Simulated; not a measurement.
C$_{3}$H$_{12}$InN, SMILES `C[N+](C)(C)[InH3-]`, 17 atoms. Total charge 0; spin multiplicity 1. Correlated methods include outer-core shells of In, which these sets cover unevenly. In takes the def2 core potential. All runs use 4 threads of an Arm Neoverse V2 on a shared host. Correlated methods freeze the cores.

**Question.** Give the basis size and wall time and peak host memory of each of these runs. RKS r2SCAN-D4/def2-TZVPP energy and forces; RHF-CCSD(T)/def2-SVP energy; RKS PBE0-D4/def2-QZVPP energy; RKS ωB97M-V/def2-QZVPP energy; RHF-MP2/def2-TZVPP energy; RKS B2PLYP (frozen core)/def2-TZVPP energy; RHF-MP2/def2-QZVPP energy; RKS LC-ωPBE/def2-TZVPP energy; RKS ωB97M-V/def2-SVP energy; RKS PBE0-D4/def2-TZVP relaxation (6 steps); RKS PBE0-D4/def2-SVP energy; direct RPA on PBE orbitals/def2-TZVPP energy. (Estimate.)

**Answer.** Computed: Other jobs shared the machine, so times are rough.

```tsv
level	job	functions	wall time	peak host memory (GiB)
RKS PBE0-D4/def2-SVP	energy	142	1.8 s	0.4
RKS LC-ωPBE/def2-TZVPP	energy	342	4.1 s	0.88
RHF-MP2/def2-TZVPP	energy	342	7 s	1.3
RKS r2SCAN-D4/def2-TZVPP	energy and forces	342	7.5 s	0.61
RKS ωB97M-V/def2-SVP	energy	142	7.5 s	0.55
RKS B2PLYP (frozen core)/def2-TZVPP	energy	342	11 s	1.4
direct RPA on PBE orbitals/def2-TZVPP	energy	342	12 s	1.3
RKS PBE0-D4/def2-QZVPP	energy	670	16 s	3.1
RHF-CCSD(T)/def2-SVP	energy	142	24 s	1.3
RKS ωB97M-V/def2-QZVPP	energy	670	34 s	3.9
RKS PBE0-D4/def2-TZVP	relaxation (6 steps)	246	34 s	0.86
RHF-MP2/def2-QZVPP	energy	670	52 s	7.5
```

LC-ωPBE has ω = 0.4 bohr⁻¹.
